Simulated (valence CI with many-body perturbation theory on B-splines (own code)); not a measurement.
Results of a calculation; reference values are marked as such.
## Ladder of approximations for Ra⁸⁰⁺

Level of theory: configuration interaction combined with many-body perturbation theory (CI+MBPT): six valence electrons over a frozen Dirac-Fock core [He], radial functions for each j: 9 s, 9 p, 8 d, 6 f, 3 g, 1 h, with the one-electron correlation potential Σ1 (screened to all orders), the two-electron term Σ2, the three-electron term Σ3, Breit, model QED; selected single and double excitations, second order for the rest, scaled by the run's own slope (own B-spline code, finite nucleus).

The last digits are not significant, and no measured levels were compared; by estimate large intervals hold to a few tenths of a per cent, small ones and those within an open d or f shell to about a per cent. Among the levels kept, up to 1900 cm⁻¹ of a level comes from second order outside the variational space, and about a tenth of that is noise between levels of different J, which matters for small intervals.

Each rung adds one term. CI alone is the Dirac-Coulomb CI over the frozen core; QED comes last and gives the full result, which names the levels. Energies are above (2s^2 2p1/2^2 2p3/2^2) J=2 on the same rung, in eV.

Levels are named by their leading jj configuration (3d3/2^4 stands for four electrons in 3d with j = 3/2), which in mixed levels can hold well under half, so a name can repeat and another be missing. Letters in brackets count levels of one name in rising energy.

```tsv
Level	CI alone	+ Σ1	+ Σ2	+ Σ3	+ Breit	Full
(2s^2 2p1/2^2 2p3/2^2) J=0	64	64	65	65	80	80
(2s^2 2p1/2 2p3/2^3) J=1	3202	3203	3203	3203	3171	3173
(2s^2 2p1/2 2p3/2^3) J=2	3234	3234	3234	3234	3189	3191
(2s 2p1/2^2 2p3/2^3) J=2	3753	3753	3753	3752	3744	3713
(2s 2p1/2^2 2p3/2^3) J=1	3857	3857	3856	3856	3852	3821
(2s^2 2p3/2^4) J=0	6468	6469	6469	6469	6403	6407
(2s 2p1/2 2p3/2^4) J=0	6972	6972	6972	6972	6933	6904
(2s 2p1/2 2p3/2^4) J=1	7024	7024	7024	7023	6975	6946
(2p1/2^2 2p3/2^4) J=0	7652	7652	7651	7651	7642	7580
(2s^2 2p1/2^2 2p3/2 3s) J=2	12219	12219	12220	12219	12203	12208
(2s^2 2p1/2^2 2p3/2 3s) J=1	12230	12230	12230	12230	12215	12219
(2s^2 2p1/2^2 2p3/2 3p1/2) J=1	12380	12380	12380	12380	12376	12371
(2s^2 2p1/2^2 2p3/2 3p1/2) J=2	12384	12384	12384	12384	12376	12372
(2s^2 2p1/2^2 2p3/2 3p3/2) J=3	13307	13307	13308	13307	13287	13283
(2s^2 2p1/2^2 2p3/2 3p3/2) J=1	13307	13307	13307	13307	13289	13285
(2s^2 2p1/2^2 2p3/2 3p3/2) J=2	13343	13343	13343	13343	13325	13321
(2s^2 2p1/2^2 2p3/2 3p3/2) J=0	13371	13371	13372	13371	13359	13355
(2s^2 2p1/2^2 2p3/2 3d3/2) J=2	13456	13456	13457	13456	13439	13433
(2s^2 2p1/2^2 2p3/2 3d3/2) J=3	13469	13470	13470	13470	13448	13443
(2s^2 2p1/2^2 2p3/2 3d3/2) J=1	13471	13471	13471	13471	13454	13448
(2s^2 2p1/2^2 2p3/2 3d3/2) J=0	13470	13471	13471	13471	13461	13455
(2s^2 2p1/2^2 2p3/2 3d5/2) J=4	13679	13679	13680	13679	13654	13649
(2s^2 2p1/2^2 2p3/2 3d5/2) J=2	13692	13692	13692	13692	13669	13664
(2s^2 2p1/2^2 2p3/2 3d5/2) J=3	13713	13713	13713	13713	13687	13682
(2s^2 2p1/2^2 2p3/2 3d5/2) J=1	13725	13725	13726	13725	13705	13699
(2s^2 2p1/2 2p3/2^2 3s) J=2 [a]	15415	15415	15416	15415	15360	15367
(2s^2 2p1/2 2p3/2^2 3s) J=1 [a]	15430	15431	15431	15431	15375	15382
(2s^2 2p1/2 2p3/2^2 3s) J=3	15457	15457	15458	15457	15383	15390
(2s^2 2p1/2 2p3/2^2 3s) J=2 [b]	15466	15467	15467	15467	15395	15402
(2s^2 2p1/2 2p3/2^2 3s) J=0	15505	15506	15506	15506	15457	15464
(2s^2 2p1/2 2p3/2^2 3s) J=1 [b]	15511	15512	15512	15512	15460	15467
```

Problem. How does the ionisation energy move along the ladder, and which term matters most?

Solution. CI alone 23784, + Σ1 23785, + Σ2 23785, + Σ3 23785, + Breit 23758, + QED 23753 eV. The largest step is Breit, -26 eV. NIST lists 23750 ± 150 eV (theoretical).

Cost: the run behind this took 4.8 min of wall time on one thread of Intel Xeon at 2.3 GHz. The host was shared, so the time is rough.
